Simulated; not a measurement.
Values are calculated unless marked as measured or tabulated.
Cm, 96 electrons, occupied as [Rn] 5f7 6d1 7s2. Code: a radial shooting solver on a logarithmic mesh with Libxc functionals. Model: Dirac Kohn-Sham, PBE, spin-unpolarised, spherical densities, point nucleus; open shells are shared between the two j in proportion to 2j + 1.

Normalised radial functions P(r) = r R(r) (large component), r in bohr:

r,5f5/2,7s1/2,6d3/2
0.0005249,0.0000,0.0162,0.0000
0.0007346,0.0000,0.0201,0.0000
0.001028,0.0000,0.0246,0.0000
0.001438,0.0000,0.0296,0.0000
0.002013,0.0000,0.0349,0.0001
0.002817,0.0000,0.0398,0.0002
0.003941,0.0000,0.0430,0.0005
0.005515,0.0000,0.0426,0.0010
0.00778,0.0001,0.0357,0.0023
0.01089,0.0003,0.0198,0.0049
0.01523,0.0009,-0.0062,0.0105
0.02132,0.0027,-0.0381,0.0216
0.02983,0.0080,-0.0620,0.0418
0.04174,0.0227,-0.0553,0.0729
0.05841,0.0589,-0.0024,0.1085
0.08174,0.1362,0.0703,0.1236
0.1144,0.2693,0.0815,0.0767
0.1601,0.4292,-0.0211,-0.0471
0.224,0.4999,-0.1231,-0.1637
0.3134,0.3163,-0.0334,-0.1177
0.4386,-0.1600,0.1557,0.1086
0.6137,-0.7033,0.1022,0.2673
0.8588,-0.9726,-0.1815,0.1130
1.202,-0.8680,-0.2543,-0.2561
1.695,-0.5669,0.0653,-0.5505
2.372,-0.2901,0.4489,-0.6060
3.319,-0.1179,0.5851,-0.4919
4.645,-0.0370,0.4441,-0.3139
6.5,-0.0080,0.2074,-0.1505
9.096,-0.0010,0.0567,-0.0509
12.73,-0.0001,0.0077,-0.0105
17.81,0.0000,0.0004,-0.0011

5f5/2: eigenvalue -7.415 eV, 1 radial node at r = 0.398 bohr, <r> = 1.21 bohr, 90 % of the charge inside 1.95 bohr. 7s1/2: eigenvalue -4.536 eV, 6 radial nodes at r = 0.0142, 0.0591, 0.152, 0.332, 0.698, 1.61 bohr, <r> = 3.83 bohr, 90 % of the charge inside 5.64 bohr. 6d3/2: eigenvalue -2.375 eV, 3 radial nodes at r = 0.143, 0.379, 0.960 bohr, <r> = 3.04 bohr, 90 % of the charge inside 4.91 bohr.

The run behind this took 0.28 s on one thread (processor not recorded).
